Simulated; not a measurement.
The numbers below are computed, except where a source is named.
W+, configuration [Xe] 4f14 5d4 6s1.

Level of theory: scalar-relativistic Kohn-Sham, LDA (Slater exchange, Perdew-Wang correlation), spin-polarised, spherical densities, finite nucleus; open shells are filled with parallel spins first (spin-orbit coupling, left out, can overturn this in heavy ions); Fermi nuclear charge, rms radius 5.3658 fm (a radial shooting solver on a logarithmic mesh with Libxc functionals).

Energy parts (eV):
total: -438929.53
kinetic: 483336.75
electron-nucleus: -1084801.41
Hartree: 171057.65
exchange-correlation: -8522.52

Orbitals (lengths in bohr, moments of r in powers of bohr):
orbital,occ.,eigenvalue (eV),<r^4>
1s up,1,-69418.81,5.832e-07
1s down,1,-69418.80,5.832e-07
2s up,1,-11989.63,0.00008773
2s down,1,-11989.45,0.00008773
2p up,3,-10493.65,0.00006879
2p down,3,-10493.51,0.00006879
3s up,1,-2766.376,0.003229
3s down,1,-2766.301,0.003229
3p up,3,-2323.163,0.003470
3p down,3,-2323.083,0.003469
3d up,5,-1811.544,0.002679
3d down,5,-1811.423,0.002679
4s up,1,-575.7836,0.07584
4s down,1,-575.6157,0.07581
4p up,3,-430.2708,0.1011
4p down,3,-430.0991,0.1010
4d up,5,-245.5799,0.1490
4d down,5,-245.3674,0.1484
5s up,1,-87.2327,2.445
5s down,1,-85.6845,2.377
5p up,3,-51.5858,4.928
5p down,3,-49.5570,4.735
4f up,7,-40.8853,0.5304
4f down,7,-40.4664,0.5000
6s up,1,-13.2249,132.6
5d up,4,-12.8855,38.35
6s down,0,-10.7691,171.9
5d down,0,-10.1570,45.06

The highest occupied level is 5d up at -12.885 eV. For comparison, the ionisation energy in NIST's Atomic Spectra Database is 16.4 eV (semi-empirical). In exact Kohn-Sham theory the highest level is minus the ionisation energy, but local and semilocal functionals leave it too shallow, through self-interaction and a potential that decays too fast; potentials with the right tail come closer. The spin density at the nucleus is 83.98 e/bohr^3 (1s 0.12, 2s -0.81, 3s 0.05, 4s 0.50, 5s -14.59, 6s 98.69).

The run behind this took 0.21 s (wall time) on one thread (processor not recorded).
